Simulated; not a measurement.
Someone meant to run CCSD/STO-3G on C₃H₆Cl, doublet, at a GFN2-xTB geometry.

Here is a job for the program.
Input:
```yaml
crystal:
  atoms:
    - {symbol: C, position_ang: [1.01004519, -0.59141257, 0.01804838]}
    - {symbol: C, position_ang: [2.39623104, -0.09879675, -0.00017113]}
    - {symbol: C, position_ang: [0.02437817, 0.59306770, -0.01533662]}
    - {symbol: H, position_ang: [0.81435877, -1.16953832, 0.92361527]}
    - {symbol: H, position_ang: [0.80953602, -1.21837179, -0.85418657]}
    - {symbol: Cl, position_ang: [-1.66354710, 0.01486371, -0.00038923]}
    - {symbol: H, position_ang: [2.86745217, 0.16131528, -0.92770128]}
    - {symbol: H, position_ang: [2.89985337, 0.14732831, 0.91380985]}
    - {symbol: H, position_ang: [0.15203642, 1.22921107, 0.85976434]}
    - {symbol: H, position_ang: [0.15313749, 1.18022195, -0.92392847]}
basis:
  gaussian:
    orbitals: STO-3G
magnetization: {spin_polarized: true, initial_magnetization: 1}
correlation: {method: ccsd}
```

It wrote (shortened):

```
Error: YAML parse error: error: line 2 column 3: crystal: missing field `lattice` (a structure is typed as `lattice` and `atoms`, a molecule's as `atoms` in Å alone, or read from a run's directory, `checkpoint`)
 --> <input>:2:3
  |
1 | crystal:
2 |   atoms:
  |   ^ crystal: missing field `lattice` (a structure is typed as `lattice` and `atoms`, a molecule's as `atoms` in Å alone, or read from a run's directory, `checkpoint`)
3 |     - {symbol: C, position_ang: [1.01004519, -0.59141257, 0.0180483…
4 |     - {symbol: C, position_ang: [2.39623104, -0.09879675, -0.000171…
  |
```

Q: What went wrong, and how is it mended?

A: periodic was left out. The program stops before any SCF cycle: `Error: YAML parse error: error: line 2 column 3: crystal: missing field 'lattice' (a structure is typed as 'lattice' and 'atoms', a molecule's as 'atoms' in Å alone, or read from a run's directory, 'checkpoint')`. Mend: periodic: [false, false, false].
```diff
 crystal:
+  periodic: [false, false, false]
   atoms:
```
The mended run converges to -570.43606 Eh.
